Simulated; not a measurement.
Saddle point of CH8AsGaO, singlet (CH₅GaO ([CH3][O][GaH2]) + AsH₃ → GaAsH₄ ([GaH2][AsH2]) + CH₄O ([CH3][OH]) (still joined by a long Ga–O bond); bonds formed: O2–H6; dative contacts that become bonds: Ga1–As7; bonds broken: H6–As7; bonds weakened to dative contacts: Ga1–O2), PBE0-D4/def2-TZVP structure:

| atom | x (Å) | y (Å) | z (Å) |
| --- | --- | --- | --- |
| Ga1 | -1.1978 | 0.0929 | 1.0243 |
| O2 | 0.6247 | 0.5442 | 0.6391 |
| C3 | 0.9001 | 1.4864 | -0.3724 |
| H4 | -1.3495 | -0.4560 | 2.4707 |
| H5 | -2.1859 | 0.8539 | 0.0875 |
| H6 | 0.3928 | -0.7190 | 0.0862 |
| As7 | -0.5871 | -2.1154 | -0.3605 |
| H8 | 0.4785 | 2.4656 | -0.1231 |
| H9 | 1.9823 | 1.5930 | -0.4798 |
| H10 | 0.4851 | 1.1776 | -1.3422 |
| H11 | 0.5422 | -2.9799 | 0.1459 |
| H12 | -0.0853 | -1.9432 | -1.7757 |

Energies are electronic, without zero-point energy. Barriers and step energies count from the start structure reached by relaxing down the imaginary mode; all methods use the PBE0-D4 structures, on which another method's saddle can fall below an end. Computed with an electronic-structure code (basis: def2-TZVPP, with def2-QZVPP for the basis limit); correlated methods freeze the cores. Filled d shells of the heavier atoms are correlated. The def2 sets are not built for correlating such inner shells, so the correlated values are less sure here. B3LYP uses VWN-RPA correlation. Extrapolation: Hartree–Fock as exp(−7.88 √X), correlation as X^−2.97.

| method | barrier (kJ/mol) | step energy (kJ/mol) |
| --- | --- | --- |
| SPW92 | 45.9 | -38.4 |
| PBE-D4 | 65.5 | -33.4 |
| BLYP-D4 | 78.7 | -26.4 |
| r2SCAN-D4 | 73.1 | -33.4 |
| B97M-V | 93.7 | -25.4 |
| PBE0-D4 | 79.0 | -37.1 |
| B3LYP-D4 | 88.6 | -30.1 |
| r2SCAN0-D4 | 83.1 | -37.5 |
| BHLYP-D4 | 106.4 | -32.2 |
| CAM-B3LYP-D4 | 94.6 | -28.7 |
| wB97X-V | 96.4 | -29.6 |
| wB97M-V | 90.5 | -37.3 |
| B2PLYP | ? | -29.8 |
| PBE-QIDH | ? | -35.5 |
| RPA on PBE | 90.4 | -29.6 |
| HF | ? | -28.2 |
| MP2 | 82.2 | -32.4 |
| CCSD | 101.4 | -32.8 |
| CCSD(T) | 91.1 | -33.0 |

Fill in the withheld barriers. (To be estimated.)

The calculation gives: PBE-QIDH 87.0; B2PLYP 89.8; HF 146.6 kJ/mol. Each is the energy of the saddle less that of the start structure, by the same method.

For comparison, the barrier by CCSD(T) at an estimated basis limit (MP2 extrapolated from triple and quadruple zeta, plus CCSD(T) − MP2 in triple zeta) is 85.5 kJ/mol.

T1 diagnostic: at most 0.013.

Labels in which every atom is bracketed show which atoms are joined, not bond orders.

For scale, one of the runs: CCSD(T)/def2-TZVPP, 270 basis functions, launched by `dft run in.yaml --threads 8 --pin off --events-out ev --progress --plain --max-ram 19148MiB`. The run took 4.4 min on 8 CPU threads of an Arm Neoverse V2 (shared host), with 7.3 GiB of host memory at its peak.
